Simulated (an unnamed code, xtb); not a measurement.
**Relative energy of two isomers of C6H5PS**

Structure X: `C#CC1=PC=C(C)S1`, a singlet. Structure Y: `C#CC1=PC(C)=CS1`, a singlet. Both are isolated molecules in the gas phase, relaxed with r2SCAN-D4/def2-SVP.

Runs give these differences E(Y) − E(X): GFN2-xTB +0.038 eV; HF/STO-3G +0.054 eV (at GFN2-xTB geometries); r2SCAN-D4/def2-SVP//GFN2-xTB +0.062 eV.

Question: Estimate E(Y) − E(X) at the level CCSD(T)/def2-SVP + ΔMP2/def2-TZVPP.

Answer: Calculated at CCSD(T)/def2-SVP + ΔMP2/def2-TZVPP: E(Y) − E(X) = +0.051 eV, so structure X lies lower.

How the difference moves with the method:

```csv
level,geometry,E(Y) − E(X) (eV),departure from the last row (eV),"job, with rough time for the two"
GFN2-xTB,GFN2-xTB,+0.038,−0.013,optimisation
HF/STO-3G,GFN2-xTB,+0.054,+0.003,"single point, 0.48 s"
r2SCAN-D4/def2-SVP//GFN2-xTB,GFN2-xTB,+0.062,+0.011,"single point, 4 s"
r2SCAN-D4/def2-SVP,r2SCAN-D4/def2-SVP,+0.061,+0.010,"optimisation, 36 s"
HF/def2-SVP,r2SCAN-D4/def2-SVP,+0.068,+0.017,part of the CCSD(T) run
MP2/def2-SVP,r2SCAN-D4/def2-SVP,+0.051,0.000,part of the CCSD(T) run
CCSD(T)/def2-SVP,r2SCAN-D4/def2-SVP,+0.053,+0.002,single point
CCSD(T)/def2-SVP + ΔMP2/def2-TZVPP,r2SCAN-D4/def2-SVP,+0.051,,"single point, 77 s"
```

As drawn, both hold the same kinds of bond in the same numbers.

None of the levels shown reverses the order. The largest departure from CCSD(T)/def2-SVP + ΔMP2/def2-TZVPP is that of HF/def2-SVP, 0.017 eV. The last row adds to CCSD(T) the change of the MP2 difference between the two basis sets, here −0.002 eV.

With thermal terms from frequencies at re-optimised GFN2-xTB minima (ideal gas, soft modes damped towards free rotors, one conformer each, 298.15 K, 1 atm): on the last row, ΔE + ΔZPE = +0.050, ΔH = +0.052, ΔG = +0.049 eV.

The correlated steps freeze 16 core orbitals. Codes used: unnamed code, xtb 6.7.1; the last row on 4 threads of Arm Neoverse V1 on a shared host.

Wall-clock times with 13 atoms in the input: unnamed code (10 runs), 0.24 to 27 s each. They ran on 4 threads of Arm Neoverse V1. The times give a sense of scale. The machines were shared, so the times are rough. The unnamed code was a development build.
